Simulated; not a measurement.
Mo+, configuration [Kr] 4d4.75 5d0.25 (fractional occupations, a model configuration). All-electron calculation, scalar-relativistic Kohn-Sham, PBE, spin-unpolarised, spherical densities, finite nucleus; Fermi nuclear charge, rms radius 4.4091 fm. Program: a radial shooting solver on a logarithmic mesh with Libxc functionals.

Unscreened Slater integrals over Kohn-Sham orbitals (eV).

| integral | value |
|---|---|
| F0(5d,5d) | 3.2318 |
| F2(5d,5d) | 1.7301 |
| F4(5d,5d) | 1.1546 |
| F0(5d,4d) | 4.2294 |
| F2(5d,4d) | 0.64687 |
| F4(5d,4d) | 0.26299 |
| G0(5d,4d) | 0.20615 |
| G2(5d,4d) | 0.22035 |
| G4(5d,4d) | 0.16669 |
| F0(5d,4p) | 4.3360 |
| F2(5d,4p) | 0.47255 |
| G1(5d,4p) | 0.34473 |
| G3(5d,4p) | 0.22247 |
| F0(5d,4s) | 4.3612 |
| G2(5d,4s) | 0.27566 |
| F0(4d,4d) | 13.440 |
| F2(4d,4d) | 6.5693 |
| F4(4d,4d) | 4.2320 |
| F0(4d,4p) | 15.799 |
| F2(4d,4p) | 7.4156 |
| G1(4d,4p) | 9.0707 |
| G3(4d,4p) | 5.4848 |
| F0(4d,4s) | 16.314 |
| G2(4d,4s) | 6.3424 |
| F0(4p,4p) | 19.827 |
| F2(4p,4p) | 10.402 |
| F0(4p,4s) | 20.861 |
| G1(4p,4s) | 14.108 |
| F0(4s,4s) | 22.093 |

Derived for the open shells (J is the average intra-shell exchange parameter used in DFT+U). 4d: Racah B = F2/49 - 5 F4/441 = 0.08609 eV, C = 35 F4/441 = 0.3359 eV, C/B = 3.90, F4/F2 = 0.644, J = (F2 + F4)/14 = 0.7715 eV. 5d: Racah B = F2/49 - 5 F4/441 = 0.02222 eV, C = 35 F4/441 = 0.09163 eV, C/B = 4.12, F4/F2 = 0.667, J = (F2 + F4)/14 = 0.2061 eV.

The run behind this took 0.15 s of wall time on one thread (processor not recorded).
